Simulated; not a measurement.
The structure below was handed to an optimiser as a first guess. TiH4, start shape: square planar.

```xyz
5

Ti     0.0000     0.0000     0.0000
H      1.8917     0.0000     0.0000
H      0.0000     1.8917     0.0000
H     -1.8917     0.0000     0.0000
H      0.0000    -1.8917     0.0000
```
Charge 0, spin multiplicity 1.

Calculation: Hartree-Fock/def2-TZVP, restricted.

After 4 energy evaluations the energy has fallen by 9.87 kcal/mol and the intended bonds are there, in a shape that is square planar. The end point (D4h): saddle of order 4, 943i, 616i, 616i, 605i cm⁻¹. The lowest imaginary mode moves mainly H2, H3, H4, H5. The symmetry of the start probably held the run here.
Pushed off the saddle, the structure relaxes by a further 44.9 kcal/mol and now the bonds are those of the previous point, in a shape that is tetrahedral (now against before: H–Ti 1.69 against 1.75 Å; sorted bond angles differing by up to 71°). The end point (Td): minimum.

Final distances Ti1–H2 1.693 Å, Ti1–H3 1.693 Å, Ti1–H4 1.693 Å, Ti1–H5 1.693 Å; angles at Ti1 109, 109, 109, 109, 109, 109°.

Bonds are judged by distance (1.2 times the sum of covalent radii, 1.32 for bridging hydrogen, 1.5 where pieces are held stiffly; atoms across a flat four-ring of two O, N, S or halogen bridges, and doubly bridged s-block atoms, are not joined).
